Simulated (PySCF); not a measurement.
Telling isomers of C$_{5}$H$_{10}$O$_{3}$Si apart by NMR

Theoretical values (PySCF): shielding tensors at PBE0/pcSseg-1 (GIAO), GFN2-xTB geometry. One averaged value for each set of equivalent atoms, one computed conformer, non-relativistic, gas phase.

Referencing at the same level of theory: 1H (σ = 31.72 ppm) and 13C (σ = 186.93 ppm) against TMS. Where no couplings were computed, multiplicities follow the n + 1 count of equivalent neighbours, and m marks all less simple cases (inequivalent or close neighbours, rings, F or P nearby). Shifts are as computed. Against solution values, carbons near 30 ppm lie about +3 ppm off and those near 130 ppm about +5 ppm. Of 1211 compounds with measured shifts, 218 miss one by over three times the rms of a fit or turn the order of signals round; such compounds aren't used in these exercises.

(1) Tabulate the signals of `CO[C@@H]1[C@@H]([SiH3])[C@H]1OC=O`, `C=C[C@H]([SiH3])OC(=O)OC`, `C/C=C(/[SiH3])OC(=O)OC` and their relative energies.

(2) What is the quickest way to tell CO[C@@H]1[C@@H]([SiH3])[C@H]1OC=O from C=C[C@H]([SiH3])OC(=O)OC?

(3) What is the quickest way to tell CO[C@@H]1[C@@H]([SiH3])[C@H]1OC=O from C/C=C(/[SiH3])OC(=O)OC?

(4) What is the quickest way to tell C=C[C@H]([SiH3])OC(=O)OC from C/C=C(/[SiH3])OC(=O)OC?

## Answers

(1) 
```json
{"SMILES": "CO[C@@H]1[C@@H]([SiH3])[C@H]1OC=O", "carbon types": "4×CH 1×CH3", "δC": "166.9, 68.7, 61.2, 58.4, 9.9", "δH": "8.08 (s, 1H), 4.08 (m, 1H), 3.98 (d, 3H), 3.74 (s, 3H), 2.82 (m, 1H), 0.86 (m, 1H)", "E rel. (kcal/mol)": "25.0"}
{"SMILES": "C=C[C@H]([SiH3])OC(=O)OC", "carbon types": "1×C 2×CH 1×CH2 1×CH3", "δC": "162.8, 145.2, 118.1, 74.9, 56.3", "δH": "6.54 (m, 1H), 5.49 (m, 1H), 5.38 (m, 1H), 5.35 (m, 1H), 3.90 (s, 3H), 3.88 (d, 3H)", "E rel. (kcal/mol)": "9.3"}
{"SMILES": "C/C=C(/[SiH3])OC(=O)OC", "carbon types": "2×C 1×CH 2×CH3", "δC": "165.3, 155.8, 133.4, 56.4, 15.0", "δH": "5.82 (q, 1H), 4.50 (s, 3H), 4.10 (s, 3H), 1.97 (d, 3H)", "E rel. (kcal/mol)": "0.0"}
```

Energies are electronic energies at PBE0/pcSseg-1 on these geometries, without zero-point or thermal terms, each for the one conformer computed, which needn't be the lowest.

(2) Both give the same number of carbon signals, but DEPT or the intensities differ. The first has a three-membered-ring carbon (CH) at 9.9 ppm, the second a carbonate carbon (C) at 162.8 ppm. Their most deshielded carbons lie at 166.9 and 162.8 ppm. In the proton spectra the most deshielded non-exchanging signals are 8.08 (s, 1H) and 6.54 (m, 1H).

(3) Both give the same number of carbon signals, but DEPT or the intensities differ. The first has a three-membered-ring carbon (CH) at 68.7 ppm, the second a carbonate carbon (C) at 165.3 ppm. Their most deshielded carbons lie at 166.9 and 165.3 ppm. In the proton spectra the most deshielded non-exchanging signals are 8.08 (s, 1H) and 5.82 (q, 1H).

(4) Both give the same number of carbon signals, but DEPT or the intensities differ. The first has a terminal =CH2 carbon at 118.1 ppm, the second an allylic methyl carbon (CH3) at 15.0 ppm. Their most deshielded carbons lie at 162.8 and 165.3 ppm. In the proton spectra the most deshielded non-exchanging signals are 6.54 (m, 1H) and 5.82 (q, 1H).

Cost: 3 timed runs behind this (PBE0/pcSseg-1 NMR shielding; inputs of 19 atoms) took 64 s to 2.4 min of wall time each, on one thread of AMD EPYC or Arm Neoverse N1. The hosts were shared with other jobs.
